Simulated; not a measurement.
A set of 12 reactions (ligand exchange), with CCSD(T)/CBS values in kJ/mol:

| reaction | ΔE |
| --- | --- |
| `FC(Cl)C[SiH3]` + `O[AsH2]` → `[SiH3]O[AsH2]` + `CC(F)Cl` | -102.8 |
| `[OH][GaH][Cl]` + H₂S → `[OH][GaH][SH]` + HCl | 30.9 |
| `[OH][Al]([F])[SeH]` + NH₃ → `[NH2][Al]([OH])[F]` + H₂Se | 31.1 |
| `CO[SiH2]O[SiH3]` + H₂S → `[SiH3]O[SiH2]S` + CH₃OH | 45.1 |
| `C=C(F)B(S)Cl` + HBr → `SB(Cl)Br` + `C=CF` | -54.2 |
| `FC[C]1=[C]([SiH3])[AlH]1` + `C[N](C)[Y]([OH])[OH]` → `C[N](C)[Y]([OH])[O][SiH3]` + `FC[C]1=[CH][AlH]1` | -92.4 |
| `BN=CO` + `[NH2][GaH2]` → `B[NH][GaH2]` + `N=CO` | -28.5 |
| `[SiH3]C[O][ZnH]` + `N[SiH](Cl)Cl` → `[SiH3]N[SiH](Cl)Cl` + `C[O][ZnH]` | -67.6 |
| `C[Si](F)(F)[O][AlH2]` + `CBN` → `CB[NH][AlH2]` + `C[Si](O)(F)F` | 88.0 |
| `BC#CN` + `Cl[SiH]1N[SiH2]1` → `BN1[SiH2][SiH]1Cl` + `C#CN` | -32.2 |
| `[OH][Cd][O][SiH3]` + CH₃OH → `C[O][Cd][OH]` + `O[SiH3]` | 31.8 |
| `B[CH](Cl)[GeH3]` + `C=CS` → `BSC=C` + `Cl[CH2][GeH3]` | -86.2 |

Program: an electronic-structure code. Geometries: PBE0-D4/def2-TZVP. ΔE: electronic, gas phase. CCSD(T)/CBS adds triple-zeta CCSD(T) − MP2 to the extrapolated MP2 energy (def2 sets, frozen cores). This one scheme is used for every species. Functionals use def2-TZVPP. B3LYP here is the variant with VWN-RPA as its local correlation; programs differ in this. def2 core potentials past Kr. For As, Br, Cd, Ga, Ge, Se, Y outer-core shells are correlated without core-valence functions, which leaves a few kJ/mol of doubt a bond. Scalar relativity is left out up to krypton. One conformer a species, not always the lowest. Close contacts that the SMILES don't draw, and that count in the energies: H···Al 1.95 Å in `CB[NH][AlH2]`.

Question: Give the mean, mean absolute and largest difference (level minus CCSD(T)/CBS, kJ/mol) for: r2SCAN-D4, B3LYP-D4, B2PLYP, PBE, PBE0, HF/def2-TZVPP, SCS-MP2/def2-TZVPP, CCSD/def2-TZVPP, CCSD(T)/def2-TZVPP, MP2/def2-QZVPP, SCS-MP2/def2-QZVPP, HF/CBS(def2), MP2/CBS(def2), CCSD/CBS(def2). (Best estimate.)

Answer: the program gave:
```
             level  mean  mean absolute  largest
         r2SCAN-D4   3.0            5.5     23.0
          B3LYP-D4   2.6            4.5     12.4
            B2PLYP   0.6            4.3      8.9
               PBE   3.9           10.1     26.3
              PBE0   2.4            6.2     19.7
     HF/def2-TZVPP  -1.7           12.9     28.0
SCS-MP2/def2-TZVPP  -1.9            4.7     -8.1
   CCSD/def2-TZVPP  -0.6            3.7     -6.2
CCSD(T)/def2-TZVPP  -0.3            1.8     -3.7
    MP2/def2-QZVPP  -1.4            1.7     -5.5
SCS-MP2/def2-QZVPP  -1.8            4.2     -7.6
      HF/CBS(def2)  -1.9           13.8    -29.8
     MP2/CBS(def2)  -1.2            2.1     -6.7
    CCSD/CBS(def2)  -0.3            2.1      4.6
```

The largest T1 diagnostic in the set is 0.017, for `C[O][Cd][OH]` (customary mark 0.02).

CCSD(T)/CBS is a level of theory with its own doubt, and the functionals carry their triple-zeta basis error, so these figures describe this set and don't rank the functionals.

Wall-clock times of runs on species here (2 to 17 atoms): PBE0-D4/def2-TZVPP single point (46 runs), 0.2 to 6 s each on 2 to 4 threads, plus one NVIDIA H100 GPU for 2 of the runs; B3LYP-D4/def2-TZVPP single point (46 runs), 0.25 to 11 s each on 2 to 4 threads, plus one NVIDIA H100 GPU for 2 of the runs; MP2/def2-QZVPP single point (34 runs), 4.3 to 48 s each on 2 to 4 threads, plus one NVIDIA H100 GPU for 2 of the runs; PBE0-D4/def2-TZVP relaxation (46 runs), 0.6 s to 2.4 min each on 2 to 4 threads, plus one NVIDIA H100 GPU for 2 of the runs; CCSD(T)/def2-TZVPP single point (44 runs), 0.25 s to 6.8 min each on 2 to 4 threads, plus one NVIDIA H100 GPU for 3 of the runs; PBE0-D4/def2-TZVP vibrational analysis (39 runs), 1.5 s to 4.7 min each on 2 to 4 threads, plus one NVIDIA H100 GPU for one of the runs. They ran on various AMD EPYC, Arm Neoverse and Intel Xeon processors (where recorded). Some hosts and some GPUs were shared with other jobs. The program was a development build.
